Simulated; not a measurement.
Reactions of CH7AlSSi, SMILES `[CH3][AlH][SiH2]S`.

Program: an electronic-structure code. Geometries: PBE0-D4/def2-TZVP. ΔE: electronic, gas phase. CBS: MP2 limit from def2 TZ/QZ plus the TZ coupled-cluster correction, frozen cores. This one scheme is used for every species, atoms too. DFT in def2-TZVPP. B3LYP here is the variant with VWN-RPA as its local correlation; programs differ in this. Open shells (•) are unrestricted, without spin–orbit coupling. Spin–orbit coupling would lower the free atoms: a little for Al, C, S, Si. For Br outer-core shells are correlated without core-valence functions, so the limit isn't a true one: a few kJ/mol of doubt a bond, and 10 to 20 or more in all where bonds break to atoms. Scalar relativity is left out up to krypton. Each species was taken in one conformer, which may not be the lowest. Close contacts that the SMILES don't draw, and that count in the energies: Br···Al 2.67 Å in `[CH3][AlH][SiH2]Br`.

```
                                                                                          reaction  B3LYP-D4 (kJ/mol)  PBE0-D4 (kJ/mol)
                                                 `[CH3][AlH][SiH2]S` → `[CH3][AlH][SH]` + `[SiH2]`                166               192
                               `[CH3][AlH][SiH2]S` + `BrC1BC1` → `S[SiH2]C1BC1` + `[CH3][AlH][Br]`               -244              -240
                   `[CH3][AlH][SiH2]S` + `O[SiH2][SiH3]` → `[CH3][AlH][O][SiH2][SiH3]` + `[SiH3]S`               -169              -149
                            `[CH3][AlH][SiH2]S` + `NC[SiH3]` → `[CH3][AlH][NH]C[SiH3]` + `[SiH3]S`                -98               -82
                                                  `[CH3][AlH][SiH2]S` → Al• + C• + 7 H• + S• + Si•               3393              3385
                       `[CH3][AlH][SiH2]S` + `[AlH2][SiH3]` → `[CH3][AlH][SiH2][AlH2]` + `[SiH3]S`                -16               -18
`[CH3][AlH][SiH2]S` + `[OH][Al]([Br])[O][SiH3]` → `[CH3][AlH][SiH2]Br` + `[OH][Al]([SH])[O][SiH3]`                  5                 1
                         `[CH3][AlH][SiH2]S` + `NCOC[SiH3]` → `NC[SiH2]S` + `[CH3][AlH][O]C[SiH3]`               -174              -158
                                 `[CH3][AlH][SiH2]S` + `CC(=N)O` → `[CH3][AlH][SiH2]C` + `N=C(O)S`                 78                81
                                   `[CH3][AlH][SiH2]S` + `CCSC` → `C[CH2][AlH][CH3]` + `CS[SiH2]S`                -87               -81
```

**Question.** Give the CCSD(T)/CBS values in the same order. (An estimate is asked.)

**Answer.** The calculation gave: 170, -252, -165, -95, 3408, -17, 4, -175, 85, -87 kJ/mol.

Largest T1 diagnostic: 0.018, for Al•.

Wall times of runs on species here (3 to 15 atoms): PBE0-D4/def2-TZVPP single point (25 runs), 0.25 to 6 s each on 2 to 4 threads; B3LYP-D4/def2-TZVPP single point (25 runs), 0.3 to 9.5 s each on 2 to 4 threads; PBE0-D4/def2-TZVP relaxation (25 runs), 1.3 s to 2.1 min each on 2 to 4 threads; CCSD(T)/def2-TZVPP single point (25 runs), 0.35 s to 18 min each on 2 to 4 threads, plus one NVIDIA H100 GPU for 2 of the runs; PBE0-D4/def2-TZVP vibrational analysis (17 runs), 0.9 s to 2.7 min each on 2 to 4 threads. They ran on various AMD EPYC, Arm Neoverse and Intel Xeon processors (where recorded). Some hosts and some GPUs were shared, so the times are rough. The program was a development build.
